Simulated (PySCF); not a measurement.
CH8GaP, neutral, multiplicity 1. Atoms are numbered in the order given.

```xyz
11

Ga    -0.4789    -0.6328     0.0000
H     -1.2921    -0.5680     1.3494
H     -1.2921    -0.5680    -1.3494
C      1.3098    -1.4915     0.0000
H      1.1755    -2.5867     0.0000
H      1.9000    -1.2377    -0.8950
H      1.9000    -1.2377     0.8950
P      0.2233     1.8190     0.0000
H      1.0105     2.3242     1.0691
H      1.0105     2.3242    -1.0691
H     -0.7729     2.8306     0.0000
```
Charge 0, spin multiplicity 1.

Geometry optimised at r2SCAN-D4/def2-SVP. The structure was generated by enumeration; whether it is a known compound was not checked.

Computed with B3LYP/def2-TZVP run with PySCF.

Atomic charges (e):

```json
[
 {"atom": "Ga1", "meta-Löwdin": "0.12", "Löwdin": "-0.10", "IAO": "0.30"},
 {"atom": "H2", "meta-Löwdin": "-0.10", "Löwdin": "-0.10", "IAO": "-0.16"},
 {"atom": "H3", "meta-Löwdin": "-0.10", "Löwdin": "-0.10", "IAO": "-0.16"},
 {"atom": "C4", "meta-Löwdin": "-0.55", "Löwdin": "-0.53", "IAO": "-0.71"},
 {"atom": "H5", "meta-Löwdin": "0.12", "Löwdin": "0.13", "IAO": "0.15"},
 {"atom": "H6", "meta-Löwdin": "0.11", "Löwdin": "0.12", "IAO": "0.13"},
 {"atom": "H7", "meta-Löwdin": "0.11", "Löwdin": "0.12", "IAO": "0.13"},
 {"atom": "P8", "meta-Löwdin": "0.24", "Löwdin": "0.41", "IAO": "0.32"},
 {"atom": "H9", "meta-Löwdin": "0.02", "Löwdin": "0.02", "IAO": "0.00"},
 {"atom": "H10", "meta-Löwdin": "0.02", "Löwdin": "0.02", "IAO": "0.00"},
 {"atom": "H11", "meta-Löwdin": "0.03", "Löwdin": "0.02", "IAO": "0.00"}
]
```
